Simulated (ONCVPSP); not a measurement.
## Pseudopotential generation for radium (Ra): ONCV, PBEsol, scalar-relativistic.

Input for ONCVPSP 4.0.1:

```
# ATOM AND REFERENCE CONFIGURATION
# atsym  z   nc   nv     iexc    psfile
  Ra 88.00   13    3  -116133      upf
#
#   n    l    f
    1    0    2.00
    2    0    2.00
    2    1    6.00
    3    0    2.00
    3    1    6.00
    3    2   10.00
    4    0    2.00
    4    1    6.00
    4    2   10.00
    4    3   14.00
    5    0    2.00
    5    1    6.00
    5    2   10.00
    6    0    2.00
    6    1    6.00
    7    0    2.00
#
# PSEUDOPOTENTIAL AND OPTIMIZATION
# lmax
    2
#
#   l,   rc,      ep,       ncon, nbas, qcut
    0    2.10    0.00    4    7    4.50
    1    3.55    0.00    3    6    3.30
    2    2.10    0.17    4    7    4.90
#
# LOCAL POTENTIAL
# lloc, lpopt,  rc(5),   dvloc0
    2    5    2.10    0.00
#
# VANDERBILT-KLEINMAN-BYLANDER PROJECTORs
# l, nproj, debl
    0    2    2.10
    1    2    2.40
    2    0    1.80
#
# MODEL CORE CHARGE
# icmod, fcfact, rcfact
    1    0.40    0.00
#
# LOG DERIVATIVE ANALYSIS
# epsh1, epsh2, depsh
   -3.00    5.00    0.02
#
# OUTPUT GRID
# rlmax, drl
    6.00    0.01
#
# TEST CONFIGURATIONS
# ncnf
    4
# nvcnf
#   n    l    f
    3
    6    0    2.00
    6    1    6.00
    7    0    1.00
#
    3
    6    0    2.00
    6    1    6.00
    7    0    0.00
#
    3
    6    0    2.00
    6    1    6.00
    7    0    1.50
#
    3
    6    0    2.00
    6    1    5.00
    7    0    2.00
#
```

Command:

```bash
oncvpsp.x < Ra.dat > Ra.out
```

Output (shortened: citation, most of the input echo, consistency checks and plot data are left out):

```
ONCVPSP  (Optimized Norm-Conservinng Vanderbilt PSeudopotential)
scalar-relativistic version 4.0.1

#   n    l    f        energy (Ha)
    1    0    2.00    -3.8296383E+03
    2    0    2.00    -7.0380693E+02
    2    1    6.00    -5.9279387E+02
    3    0    2.00    -1.7457528E+02
    3    1    6.00    -1.4340607E+02
    3    2   10.00    -1.1456710E+02
    4    0    2.00    -4.2815904E+01
    4    1    6.00    -3.2622048E+01
    4    2   10.00    -2.1759299E+01
    4    3   14.00    -1.0015596E+01
    5    0    2.00    -8.9094681E+00
    5    1    6.00    -5.8637761E+00
    5    2   10.00    -2.5423962E+00
    6    0    2.00    -1.2872864E+00
    6    1    6.00    -6.1018337E-01
    7    0    2.00    -1.2153654E-01

Reference configufation results
  iterations    23
  all-electron total energy (Ha)   -2.49680049D+04

Begin loop to  construct optimized pseudo wave functions
and semi-local pseudopoentials for all angular momenta

Calculating optimized projector #   1

 for l=   0

    Fraction of norm inside rc  0.806704
    Optimizing pswf for qcut=   4.50 a_B^-1,  ecut=  10.14 Ha
    Residual kinetic energy error=  4.65D-04 Ha

    Energy error per electron        Cutoff
         Ha          eV             Ha
         0.01000     0.27211        7.25
         0.00100     0.02721        9.41
         0.00010     0.00272       22.78
         0.00001     0.00027       29.67

Calculating optimized projector #   2

 for l=   0

    Fraction of norm inside rc  0.044138
    Optimizing pswf for qcut=   4.50 a_B^-1,  ecut=  10.14 Ha
    Residual kinetic energy error=  1.35D-04 Ha

    Energy error per electron        Cutoff
         Ha          eV             Ha
         0.01000     0.27211        5.56
         0.00100     0.02721        8.28
         0.00010     0.00272       10.90
         0.00001     0.00027       22.97

   Wellstate for l =  1  n =  9
     eigenvalue =   1.7898
     asymptotic potential =   2.2898
     half-point radius =  5.7571

Calculating optimized projector #   1

 for l=   1

    Fraction of norm inside rc  0.960469
    Optimizing pswf for qcut=   3.30 a_B^-1,  ecut=   5.45 Ha
    Residual kinetic energy error=  1.28D-06 Ha

    Energy error per electron        Cutoff
         Ha          eV             Ha
         0.01000     0.27211        2.67
         0.00100     0.02721        3.55
         0.00010     0.00272        4.36
         0.00001     0.00027        5.19

Calculating optimized projector #   2

 for l=   1

    Fraction of norm inside rc  0.216318
    Optimizing pswf for qcut=   3.30 a_B^-1,  ecut=   5.45 Ha
    Residual kinetic energy error=  6.50D-05 Ha

    Energy error per electron        Cutoff
         Ha          eV             Ha
         0.01000     0.27211        3.57
         0.00100     0.02721        4.19
         0.00010     0.00272        5.45
         0.00001     0.00027        9.41

WARNING wellstate: moderately localized bound state found for n= 6 l=  2
WARNING scattering state with energy  0.05000000
WARNING will be used for the first projector

   Wellstate for l =  2  n =  6
     eigenvalue =   0.0500
     asymptotic potential =   0.5500
     half-point radius =  4.5031

Calculating optimized projector #   1

 for l=   2

    Fraction of norm inside rc  0.189787
    Optimizing pswf for qcut=   4.90 a_B^-1,  ecut=  12.01 Ha
    Residual kinetic energy error=  7.90D-04 Ha

    Energy error per electron        Cutoff
         Ha          eV             Ha
         0.01000     0.27211        2.72
         0.00100     0.02721       11.18
         0.00010     0.00272       35.80
         0.00001     0.00027       44.63

Construct Vanderbilt / Kleinmman-Bylander projectors

B matrix Hermiticity error, ll=   0
   1   2    8.6016E-05

  Orthonormal projector coefficients  1.3792E+01 -1.0454E+00

B matrix Hermiticity error, ll=   1
   1   2    1.7721E-04

  Orthonormal projector coefficients  1.4983E+00 -7.5808E-01

Model core correction analysis
  based on d2Exc/dn_idn_j

d2excae - all-electron derivatives

   -2.253857D-02   -1.802615D-02   -1.322671D-03
   -1.804514D-02   -1.988704D-02   -2.199286D-03
   -1.526904D-03   -3.061718D-03   -2.929712D-03

d2excps - pseudofunction derivatives with no core correction

   -3.396583D-02   -2.478699D-02   -2.242902D-03
   -2.480732D-02   -2.249568D-02   -2.850966D-03
   -2.447436D-03   -3.713913D-03   -3.014986D-03

rms 2nd derivative error    5.070337E-03

Polynomial model core charge

d2excps - pseudofunction derivatives with core correction

   -2.257672D-02   -1.807443D-02   -1.264402D-03
   -1.809359D-02   -1.853253D-02   -2.271675D-03
   -1.468589D-03   -3.134048D-03   -2.924449D-03

rms 2nd derivative error    4.543792E-04

Pseudoatom total energy  -24.617475

Diagnostic tests using Vanderbilt-Kleinman-Bylander pseudopotentials
  1 or more projectors used as specified by nproj input data

   l    rcore       rmatch      e in        delta e   norm test  slope test

   0   2.1113391   2.1754440  -1.2872864  -0.0000024   1.0001178   1.0001245
   0   2.1113391   2.1754440  -0.1215365   0.0000015   1.0000346   1.0000345

   1   3.5528946   3.6607681  -0.6101834  -0.0000014   1.0000570   1.0000537
   1   3.5528946   3.6607681   1.7898166  -0.0000072   1.0000928   1.0000928

   2   2.1113391   2.1754440   0.0500000   0.0000043   1.0000013   1.0000013

 Testing for bound ghosts
   n   l    E NL Schr. Eq   E Basis Diag.   E Cutoff

   1   0       -1.287289       -1.287218     42.41
   2   0       -0.121535       -0.054807     42.41

   2   1       -0.610185       -0.607368     12.43

 Testing for highly-localized positive-energy ghosts
       l    <radius>/rc     E Basis Diag.   E Cutoff

       0        0.811819        8.071979     42.41  WARNING - GHOST(+)

Test configuration 0

   n   l     f        eae           eps        diff
   1   0  2.0000-3829.63832766
   2   0  2.0000 -703.80693173
   2   1  6.0000 -592.79386708
   3   0  2.0000 -174.57527647
   3   1  6.0000 -143.40607156
   3   2 10.0000 -114.56710273
   4   0  2.0000  -42.81590364
   4   1  6.0000  -32.62204833
   4   2 10.0000  -21.75929865
   4   3 14.0000  -10.01559593
   5   0  2.0000   -8.90946811
   5   1  6.0000   -5.86377610
   5   2 10.0000   -2.54239624
   6   0  2.0000   -1.28728637   -1.28728878   -2.42D-06
   6   1  6.0000   -0.61018337   -0.61018478   -1.41D-06
   7   0  2.0000   -0.12153654   -0.12153502    1.51D-06

    Total energies and differences
      AE_ref= -2.49680049D+04  AE_tst= -2.49680049D+04  dif=  0.00D+00
      PS_ref= -2.46174754D+01  PS_tst= -2.46174754D+01  dif=  1.92D-13
      PSP excitation error= -1.92D-13

Test configuration 1

   n   l     f        eae           eps        diff
   1   0  2.0000-3829.85007194
   2   0  2.0000 -704.01852902
   2   1  6.0000 -593.00545359
   3   0  2.0000 -174.78683869
   3   1  6.0000 -143.61762968
   3   2 10.0000 -114.77866416
   4   0  2.0000  -43.02738017
   4   1  6.0000  -32.83350581
   4   2 10.0000  -21.97074013
   4   3 14.0000  -10.22703008
   5   0  2.0000   -9.12058359
   5   1  6.0000   -6.07474927
   5   2 10.0000   -2.75305833
   6   0  2.0000   -1.49670814   -1.49656499    1.43D-04
   6   1  6.0000   -0.81724467   -0.81715911    8.56D-05
   7   0  1.0000   -0.28346222   -0.28345676    5.46D-06

    Total energies and differences
      AE_ref= -2.49680049D+04  AE_tst= -2.49678038D+04  dif=  2.01D-01
      PS_ref= -2.46174754D+01  PS_tst= -2.44163681D+01  dif=  2.01D-01
      PSP excitation error= -3.07D-05

Test configuration 2

   n   l     f        eae           eps        diff
   1   0  2.0000-3830.09736643
   2   0  2.0000 -704.26553919
   2   1  6.0000 -593.25244253
   3   0  2.0000 -175.03377778
   3   1  6.0000 -143.86456071
   3   2 10.0000 -115.02560219
   4   0  2.0000  -43.27414921
   4   1  6.0000  -33.08023747
   4   2 10.0000  -22.21744063
   4   3 14.0000  -10.47371640
   5   0  2.0000   -9.36664845
   5   1  6.0000   -6.32053996
   5   2 10.0000   -2.99826134
   6   0  2.0000   -1.73924510   -1.73880890    4.36D-04
   6   1  6.0000   -1.05471438   -1.05443189    2.82D-04

    Total energies and differences
      AE_ref= -2.49680049D+04  AE_tst= -2.49674336D+04  dif=  5.71D-01
      PS_ref= -2.46174754D+01  PS_tst= -2.40460496D+01  dif=  5.71D-01
      PSP excitation error= -8.23D-05

Test configuration 3

   n   l     f        eae           eps        diff
   1   0  2.0000-3829.73922601
   2   0  2.0000 -703.90777366
   2   1  6.0000 -592.89470460
   3   0  2.0000 -174.67610591
   3   1  6.0000 -143.50689939
   3   2 10.0000 -114.66793179
   4   0  2.0000  -42.91670050
   4   1  6.0000  -32.72283783
   4   2 10.0000  -21.86008196
   4   3 14.0000  -10.11637645
   5   0  2.0000   -9.01012566
   5   1  6.0000   -5.96437824
   5   2 10.0000   -2.64287662
   6   0  2.0000   -1.38729370   -1.38723748    5.62D-05
   6   1  6.0000   -0.70926930   -0.70923594    3.34D-05
   7   0  1.5000   -0.20042226   -0.20041952    2.74D-06

    Total energies and differences
      AE_ref= -2.49680049D+04  AE_tst= -2.49679246D+04  dif=  8.03D-02
      PS_ref= -2.46174754D+01  PS_tst= -2.45372013D+01  dif=  8.03D-02
      PSP excitation error= -1.20D-05

Test configuration 4

   n   l     f        eae           eps        diff
   1   0  2.0000-3830.01856582
   2   0  2.0000 -704.18484982
   2   1  6.0000 -593.17198818
   3   0  2.0000 -174.95186685
   3   1  6.0000 -143.78266439
   3   2 10.0000 -114.94370558
   4   0  2.0000  -43.19138859
   4   1  6.0000  -32.99739298
   4   2 10.0000  -22.13450286
   4   3 14.0000  -10.39068615
   5   0  2.0000   -9.28160698
   5   1  6.0000   -6.23496992
   5   2 10.0000   -2.91079013
   6   0  2.0000   -1.63017868   -1.63299677   -2.82D-03
   6   1  5.0000   -0.92939406   -0.93314280   -3.75D-03
   7   0  2.0000   -0.33273383   -0.33273175    2.09D-06

    Total energies and differences
      AE_ref= -2.49680049D+04  AE_tst= -2.49672392D+04  dif=  7.66D-01
      PS_ref= -2.46174754D+01  PS_tst= -2.38495442D+01  dif=  7.68D-01
      PSP excitation error= -2.23D-03
```

The run took about 3.6 s on one core of a shared server CPU.
